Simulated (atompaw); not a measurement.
# silver (Ag): PAW (atompaw) pseudisation with LDA (PW92), scalar-relativistic reference atom.

| Property | Result |
| --- | --- |
| Element | Ag (Z = 47) |
| Generator | atompaw 4.2.0.5 |
| Type | PAW |
| Functional | LDA (PW92) |
| Relativity | scalar-relativistic |
| Frozen core | [Ar] 3d10 |
| Valence charge | 19 |
| Reference configuration | 4s2 4p6 4d9 5s0 5p0 (charge +2) |
| Partial waves | 4s (bound): rc 1.40 bohr; 5s (bound, empty): rc 1.80 bohr; 4p (bound): rc 1.50 bohr; 5p (bound, empty): rc 1.80 bohr; 4d (bound): rc 1.80 bohr; 4d channel at -0.55 Ry: rc 1.80 bohr |
| Local potential | bessel scheme, radius 1.25 bohr |
| Core correction | smooth core density matched at 1.55 bohr |
| Augmentation charge | besselshape compensation charge, radius 1.65 bohr; PAW radius 1.80 bohr; waves and projectors: custom rrkj gramschmidtortho |

All-electron outer shells of the reference configuration (LDA (PW92), scalar-relativistic, ld1.x):

| shell | level (eV) | outermost node (bohr) | outermost maximum (bohr) |
| --- | --- | --- | --- |
| 3d | -381.70 | – | 0.27 |
| 4s | -117.65 | 0.44 | 0.82 |
| 4p | -81.11 | 0.44 | 0.87 |
| 4d | -29.15 | 0.43 | 1.03 |
| 5s | -21.13 | 1.09 | 2.20 |
| 5p | -14.48 | 1.22 | 2.62 |

(1) Does this generation succeed?

Results:

(1) No. atompaw 4.2.0.5 stopped with "atompaw: The overlap operator has at least one negative eigenvalue!": the overlap operator built from these waves and projectors is not positive definite.

Run time: the atompaw run behind this lasted 1 s of wall time on one thread (processor not recorded).
